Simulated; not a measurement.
Results of a calculation; reference values are marked as such.
Problem. These are the eigenvalues of the occupied orbitals of an atom or ion with whole-number occupations (Ry). Code: a radial shooting solver on a logarithmic mesh with Libxc functionals. Model: scalar-relativistic Kohn-Sham, PBE, spin-unpolarised, spherical densities, finite nucleus; Fermi nuclear charge, rms radius of each element as measured or else 0.836 A^(1/3) + 0.57 fm.

1s: -12798.22
2s: -2559.280
2p: -1972.105
3s: -678.6556
3p: -521.0668
3d: -417.6891
4s: -189.5673
4p: -138.4846
4d: -99.10255
4f: -61.41786
5s: -47.16394
5p: -30.37528
5d: -16.32268
6s: -7.96782
6p: -3.73121
5f: -3.43729
7s: -0.71705
6d: -0.58591
7p: -0.16093

Which element is it, and in what charge state? The configuration may be excited.

Solution. Z = 108, hassium, charge 0: Hs in [Rn] 5f14 6d5 7s2 7p1. The list shows which subshells hold electrons but not how many an open one holds; the 1s level, -6399.1 hartree, gives Z - s = 113.1 by -(Z - s)^2/2, which with screening and relativity narrows Z to a few neighbours, and the depths of the outer levels then fix element, charge and occupations together.

Timing: the calculation behind this took 0.22 s of wall time on one thread (processor not recorded).
